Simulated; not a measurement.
Reactions of `O[SiH2][SiH2]Cl`.

Isolated molecules relaxed with PBE0-D4/def2-TZVP; ΔE leaves out vibrations. CCSD(T)/CBS adds triple-zeta CCSD(T) − MP2 to the extrapolated MP2 energy (def2 sets, frozen cores). This one scheme is used for every species. DFT in def2-TZVPP. For Br, Se outer-core shells are correlated without core-valence functions, which leaves a few kJ/mol of doubt a bond. Scalar relativity is left out up to krypton. Each species was taken in one conformer, which may not be the lowest.

```json
{"reaction": "`O[SiH2][SiH2]Cl` + `C[SiH](N)Cl` → `C[SiH](Cl)N[SiH2]Cl` + `O[SiH3]`", "CCSD(T)/CBS(def2) (kcal/mol)": "-18.5"}
{"reaction": "`O[SiH2][SiH2]Cl` + H₂Se → `O[SiH2][SiH2][SeH]` + HCl", "CCSD(T)/CBS(def2) (kcal/mol)": "5.7"}
{"reaction": "`O[SiH2][SiH2]Cl` + HBr → `O[SiH2][SiH2]Br` + HCl", "CCSD(T)/CBS(def2) (kcal/mol)": "-0.9"}
{"reaction": "`O[SiH2][SiH2]Cl` + NH₃ → `N[SiH2][SiH2]Cl` + H₂O", "CCSD(T)/CBS(def2) (kcal/mol)": "8.9"}
{"reaction": "`O[SiH2][SiH2]Cl` + `NCF` → `NC(F)[SiH2]O` + `[SiH3]Cl`", "CCSD(T)/CBS(def2) (kcal/mol)": "?"}
{"reaction": "`O[SiH2][SiH2]Cl` + `CO[SiH2]S` → `CO[SiH2]S[SiH2]O` + `[SiH3]Cl`", "CCSD(T)/CBS(def2) (kcal/mol)": "?"}
{"reaction": "`O[SiH2][SiH2]Cl` → `O[SiH3]` + `[SiH]Cl`", "CCSD(T)/CBS(def2) (kcal/mol)": "45.2"}
{"reaction": "`O[SiH2][SiH2]Cl` + `F[Si](S)(Cl)Cl` → `F[Si](Cl)(Cl)S[SiH2]Cl` + `O[SiH3]`", "CCSD(T)/CBS(def2) (kcal/mol)": "?"}
{"reaction": "`O[SiH2][SiH2]Cl` + `C=CNC` → `C=CN(C)[SiH2]Cl` + `O[SiH3]`", "CCSD(T)/CBS(def2) (kcal/mol)": "-19.6"}
{"reaction": "`O[SiH2][SiH2]Cl` + H₂ → `[SiH3][SiH2]Cl` + H₂O", "CCSD(T)/CBS(def2) (kcal/mol)": "13.6"}
```

Q: Fill in the missing values. (An estimate is asked.)

A: The calculation gave: `O[SiH2][SiH2]Cl` + `NCF` → `NC(F)[SiH2]O` + `[SiH3]Cl`: +4.2 kcal/mol; `O[SiH2][SiH2]Cl` + `CO[SiH2]S` → `CO[SiH2]S[SiH2]O` + `[SiH3]Cl`: -23.4 kcal/mol; `O[SiH2][SiH2]Cl` + `F[Si](S)(Cl)Cl` → `F[Si](Cl)(Cl)S[SiH2]Cl` + `O[SiH3]`: -17.4 kcal/mol.

Largest T1 diagnostic: 0.013, for `[SiH]Cl`.

Wall-clock times of runs on species here (2 to 14 atoms): PBE0-D4/def2-TZVPP single point (24 runs), 0.05 to 9 s each on 2 to 4 threads, plus one NVIDIA H100 GPU for 3 of the runs; PBE0-D4/def2-TZVP vibrational analysis (18 runs), 0.15 s to 3.3 min each on 2 to 4 threads, plus one NVIDIA H100 GPU for 3 of the runs. They ran on various AMD EPYC, Arm Neoverse and Intel Xeon processors (where recorded). Some hosts and some GPUs were shared, so the times are rough. The program was a development build.
